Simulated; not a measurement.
Consider the substitution at a C–Ge bond: `[CH3][GeH]([CH3])[Cl]` + `OB[SiH3]` → `COB[SiH3]` + `[CH3][GeH2][Cl]`.

Program: an electronic-structure code. Geometries: PBE0-D4/def2-TZVP. ΔE: electronic, gas phase. CCSD(T)/CBS is the MP2 limit (def2-TZVPP, def2-QZVPP) plus CCSD(T) − MP2 in def2-TZVPP, frozen cores. DFT in def2-TZVPP. For Ge outer-core shells are correlated without core-valence functions, which leaves a few kJ/mol of doubt a bond. Scalar relativity is left out up to krypton. Each species was taken in one conformer, which may not be the lowest.

`[CH3][GeH]([CH3])[Cl]`:

Cartesian coordinates in Å:
```
C 0.045 -1.227 -1.128
Ge 0.282 0.534 -0.342
C -0.159 0.596 1.549
Cl -1.111 1.861 -1.352
H -0.978 -1.569 -0.967
H 0.734 -1.938 -0.668
H 0.240 -1.189 -2.200
H 1.680 1.112 -0.629
H -1.180 0.245 1.702
H 0.524 -0.043 2.114
H -0.077 1.617 1.921
```

`OB[SiH3]`:

```xyz
8

O    -0.967    1.154    1.046
B    -0.819    0.070    0.254
Si    1.008   -0.365   -0.507
H    -1.867    1.282    1.362
H    -1.780   -0.619    0.016
H     0.936   -0.393   -1.997
H     1.421   -1.729   -0.068
H     2.068    0.599   -0.106
```

`COB[SiH3]`:

```xyz
11

C    -1.213   -1.023    1.422
O    -0.756   -0.063    0.486
B     0.427   -0.169   -0.136
Si    0.978    1.266   -1.454
H    -2.158   -1.436    1.067
H    -1.384   -0.525    2.378
H    -0.482   -1.826    1.550
H     1.132   -1.118    0.111
H     2.250    1.904   -1.007
H     1.248    0.655   -2.788
H    -0.043    2.335   -1.628
```

`[CH3][GeH2][Cl]`:

Cartesian coordinates in Å:
```
C -1.013 0.171 0.283
Ge 0.876 -0.005 -0.121
Cl 1.088 -1.616 -1.552
H -1.389 -0.761 0.705
H -1.566 0.399 -0.628
H -1.166 0.976 1.004
H 1.711 -0.409 1.103
H 1.460 1.245 -0.795
```

Question: Is it downhill or uphill in electronic energy at CCSD(T)/CBS, and by how much? (Estimate.)

Answer: The calculation gave: Uphill: ΔE = +0.92 eV.

Question: What do these levels give: LDA (SPW92), revPBE-D4, BHLYP-D4, ωB97X-V, revPBE, r2SCAN, r2SCAN0, BHLYP, HF/def2-SVP, CCSD/def2-TZVPP, CCSD(T)/def2-TZVPP, CCSD/CBS(def2)? (An estimate is asked.)

Answer: the program gave: LDA (SPW92) 0.81, revPBE-D4 0.84, BHLYP-D4 0.83, ωB97X-V 0.84, revPBE 0.83, r2SCAN 0.87, r2SCAN0 0.89, BHLYP 0.80, HF/def2-SVP 0.69, CCSD/def2-TZVPP 0.90, CCSD(T)/def2-TZVPP 0.91, CCSD/CBS(def2) 0.91 eV.

Largest T1 diagnostic among the species: 0.014.

Leaving LDA and LC-ωPBE aside and taking each functional with its dispersion term where it has one, the values, not all of them listed here, spread over 0.12 eV, from BLYP-D4 to PBE-QIDH. From BLYP to BHLYP (50 % exact exchange), in def2-TZVPP and without D4, ΔE moves by +0.04 eV.

Wall times of runs on species here (8 to 11 atoms): revPBE-D4/def2-TZVPP single point (4 runs), 1.4 to 2.5 s each on 2 to 4 threads; LC-wPBE/def2-TZVPP single point (2 runs), 1.9 to 2.3 s each on 2 threads; BHLYP-D4/def2-TZVPP single point (4 runs), 2.1 to 3.6 s each on 2 to 4 threads; wB97X-V/def2-TZVPP single point (4 runs), 6.5 to 9 s each on 2 to 4 threads; MP2/def2-QZVPP single point (4 runs), 11 to 23 s each on 2 to 4 threads; CCSD(T)/def2-TZVPP single point (4 runs), 23 s to 3.2 min each on 2 to 4 threads. They ran on various Arm Neoverse and Intel Xeon processors (where recorded). Some hosts were shared, and the program was a development build.
